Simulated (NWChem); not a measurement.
System: AlNH3Cl3; SMILES of its parts N.[Cl][Al]([Cl])[Cl]

```xyz
8

Al     0.0000     0.0000     0.0122
Cl     0.4088    -2.0435     0.4095
Cl    -1.9741     0.6678     0.4096
Cl     1.5653     1.3758     0.4094
N      0.0000     0.0000    -2.0019
H      0.7190     0.6319    -2.3614
H     -0.9067     0.3066    -2.3615
H      0.1879    -0.9386    -2.3613
```
Atoms are numbered in this order, from 1.

Results from NWChem. Pople sets run with spherical d functions. All runs use the structure optimised with PBE0/def2-SVP. Atomic charges in e: unrestrained fits to the electrostatic potential beside Mulliken populations; buried atoms are poorly determined by the fit.

For level Hartree-Fock/6-31G*:

```
Quantity      Result
------------  ------
ESP Al1         0.90
Mulliken Al1    0.92
ESP N5         -0.60
Mulliken N5    -1.10
```

### Question
What are these values for level B3LYP/def2-SVP?

### Answer
* **ESP Al1**: 0.57
* **Mulliken Al1**: 0.64
* **ESP N5**: -0.43
* **Mulliken N5**: -0.20
